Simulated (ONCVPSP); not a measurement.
**Cutoff test, Am (Z = 95), ONCV**

Am, optimised norm-conserving Vanderbilt (ONCV), made with ONCVPSP 4.0.1 (PBE, fully relativistic). Core [Xe] 4f14 5d10, reference 5f6 6s2 6p6 6d1 7s2. Waves: 6s+7s: rc 2.50 bohr, ncon 3, nbas 6, qcut 4.4 1/bohr, 2 projectors; 6p: rc 1.85 bohr, ncon 4, nbas 8, qcut 4.6 1/bohr, 2 projectors, debl 1.1 Ha; 6d: rc 4.00 bohr, ncon 4, nbas 9, qcut 4.5 1/bohr, 2 projectors, debl 0.3 Ha; 5f: rc 1.15 bohr, ncon 5, nbas 9, qcut 9.3 1/bohr, 2 projectors, debl 1.6 Ha. Local part: polynomial inside 1.15 bohr (lpopt 1, dvloc0 0 Ha). Core correction: Teter function, fcfact 1.75, rcfact 1.75.

Open shells are filled in proportion to 2j + 1.

**Question.** For each optimised wave give the share of its norm inside rc, the residual kinetic energy above qcut (Ha) and the cutoffs (Ha) for errors of 10, 1, 0.1 and 0.01 mHa per electron.

**Answer.**

```tsv
wave	norm inside rc	residual KE	10 mHa	1 mHa	0.1 mHa	0.01 mHa
6s	0.984	6.2e-06	2.7	4.5	7.5	9.6
7s	0.126	2.1e-05	2.4	6.1	8.4	13.2
6p j=3/2	0.589	3.2e-03	8.4	22.2	56.6	65.8
p projector 2 j=3/2	0.106	1.5e-03	6.4	11.5	32.0	73.1
6p j=1/2	0.761	2.9e-03	5.5	29.2	58.1	74.8
p projector 2 j=1/2	0.086	1.5e-03	4.8	11.4	27.6	57.1
6d j=5/2	0.734	9.7e-10	3.6	5.0	6.3	7.3
d projector 2 j=5/2	0.228	1.7e-09	3.6	5.1	6.4	7.4
6d j=3/2	0.794	1.6e-09	3.9	5.3	6.5	7.5
d projector 2 j=3/2	0.215	3.0e-09	3.7	5.3	6.5	7.6
5f j=7/2	0.483	2.9e-02	63.2	217.1	252.4	273.9
f projector 2 j=7/2	0.114	1.3e-02	44.8	77.3	260.6	314.9
5f j=5/2	0.508	3.4e-02	73.1	221.2	253.8	275.5
f projector 2 j=5/2	0.111	1.4e-02	45.4	80.2	268.6	317.1
```

The occupied waves need 221 Ha and 254 Ha for 1 and 0.1 mHa. Note: ghosts flagged at negative energy: s at -69.3 eV, d3/2 at -97.1 eV; GHOST(+) flagged for p3/2 at 53.4 eV, p1/2 at 99.0 eV, d5/2 at 122.9 eV. A true bound ghost makes a file unfit for plane-wave use.

Cost: the ONCVPSP run behind this needed 11 s (wall time) on one thread (processor not recorded).
